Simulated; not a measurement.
Q: The table gives one normalised radial function P(r) = r R(r) of Np73+ in [Ar] 3d1 7s1 (r in bohr). Method: scalar-relativistic Kohn-Sham, BLYP, spin-polarised, spherical densities, finite nucleus; open shells are filled with parallel spins first (spin-orbit coupling, left out, can overturn this in heavy ions); Fermi nuclear charge, rms radius 5.7436 fm; computed with a radial shooting solver on a logarithmic mesh with Libxc functionals.

r	P
0.001384	0.7512
0.001816	0.8710
0.002365	0.9881
0.003104	1.0977
0.004074	1.1768
0.005348	1.1968
0.006963	1.1239
0.00914	0.9107
0.012	0.5190
0.01562	-0.0425
0.0205	-0.7555
0.02691	-1.4465
0.03533	-1.8328
0.046	-1.5953
0.06038	-0.5317
0.07925	1.1278
0.1032	2.5832
0.1355	3.0618
0.1778	2.3140
0.2334	1.1070
0.3039	0.3232
0.3989	0.0466
0.5236	0.0030
0.6817	0.0001
0.8948	0.0000
1.175	0.0000
1.542	0.0000
2.007	0.0000
2.635	0.0000

Which n and l does it have? It may be an empty orbital.

A: n = 3, l = 0: the number of nodes gives n - l - 1 = 2, the rise at small r (about r^(l+1), flatter next to the nucleus through relativity) gives l, and the extent must fit the shell. The curve is that of 3s down; the table hardly tells the two spins apart. 3s down: eigenvalue -11061.4 eV, 2 radial nodes at r = 0.0153, 0.0663 bohr, <r> = 0.138 bohr, 90 % of the charge inside 0.202 bohr.

Timing: the run behind this took 0.28 s (wall time) on one thread (processor not recorded).
